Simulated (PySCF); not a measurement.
# Pu⁷⁷⁺: ionisation energy

Pu⁷⁷⁺ [Ne] 3s2 3p5 (2P) → Pu⁷⁸⁺ [Ne] 3s2 3p4 (3P), as a difference of total energies. Computed with PySCF 2.14 in an uncontracted even-tempered set (16 s from 27 bohr⁻², ratio 2.5; 10 p from 35 bohr⁻², ratio 2.5; 4 d from 140 bohr⁻², ratio 2.7; 4 f from 210 bohr⁻², ratio 2.7), with the non-relativistic Hamiltonian (point nucleus). Correlated levels: outer shells: 1s2 frozen; virtual orbitals above 40 to 60 times the deepest correlated orbital energy dropped. The calculations carry no spin-orbit coupling.

```json
{"method": "UHF", "ionisation energy (eV)": "10101.6"}
{"method": "MP2 (outer shells)", "ionisation energy (eV)": "10102.5"}
{"method": "SCS-MP2 (outer shells)", "ionisation energy (eV)": "10102.3"}
{"method": "CCSD (outer shells)", "ionisation energy (eV)": "10102.4"}
{"method": "CCSD(T) (outer shells)", "ionisation energy (eV)": "10102.4"}
```

Spin-orbit coupling is strong in these open shells (close to jj coupling). The scalar numbers leave it out and a first-order estimate fails, so it can dominate the gap to the real levels.

All relativistic terms are absent from these numbers, so their closeness to the reference says little about the methods.

For comparison: 10390 ± 120 eV (theoretical estimate listed by NIST; NIST Atomic Spectra Database, ionization energies).
